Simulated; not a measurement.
`OC(O)I` and `OC(O)F` differ in one element.

PBE0-D4/def2-TZVP geometries, multiplicity 1. Each molecule was computed in one conformer, which needn't be the lowest.

Elements past krypton have def2 core potentials.

```
                                                                                  property  `OC(O)I`
                                                      HOMO–LUMO gap (PBE0/def2-TZVPP) / eV      6.35
                                            size of the dipole moment (PBE/def2-TZVPP) / D      2.42
ideal-gas entropy at 298 K and 1 bar (rigid rotor, harmonic PBE0-D4/def2-TZVP) / J/(mol·K)       313
                                                         HOMO energy (PBE/def2-TZVPP) / eV     -6.12
                                                   HOMO–LUMO gap (ωB97M-V/def2-TZVPP) / eV     10.51
                                                     LUMO energy (ωB97M-V/def2-TZVPP) / eV      1.01
```

Task: Give the same properties after the change, and the shifts. (Estimate.)

Result: Computed: 
```csv
property,`OC(O)F`,shift
HOMO–LUMO gap (PBE0/def2-TZVPP) / eV,9.99,3.64
size of the dipole moment (PBE/def2-TZVPP) / D,2.05,-0.37
"ideal-gas entropy at 298 K and 1 bar (rigid rotor, harmonic PBE0-D4/def2-TZVP) / J/(mol·K)",280,-33
HOMO energy (PBE/def2-TZVPP) / eV,-7.24,-1.12
HOMO–LUMO gap (ωB97M-V/def2-TZVPP) / eV,13.88,3.37
LUMO energy (ωB97M-V/def2-TZVPP) / eV,2.33,1.32
```

With PBE0 the HOMO falls by 1.75 eV and the LUMO rises by 1.90 eV, so the gap widens by about 3.65 eV. PBE moves the HOMO by -1.12 eV and ωB97M-V by -2.05 eV. Dipoles are sizes alone; their direction can turn.

Spin–orbit coupling is left out; it splits and shifts lone-pair levels of the heavy atoms by tenths of an eV.

Positive LUMOs are unbound, so they and the gaps depend on the basis.

Wall times of runs on species here (7 atoms): PBE0-D4/def2-TZVPP single point (2 runs), 1.7 to 2.1 s each; B97M-V/def2-TZVPP single point (2 runs), 4.5 to 7 s each; wB97M-V/def2-TZVPP single point (2 runs), 6 to 7.5 s each; PBE0-D4/def2-TZVP relaxation (2 runs), 15 to 17 s each; PBE0-D4/def2-TZVP vibrational analysis (2 runs), 60 to 61 s each. They ran on 2 threads of Arm Neoverse V1 or Intel Xeon Platinum 8581C. The hosts were shared, so the times are rough. The program was a development build.
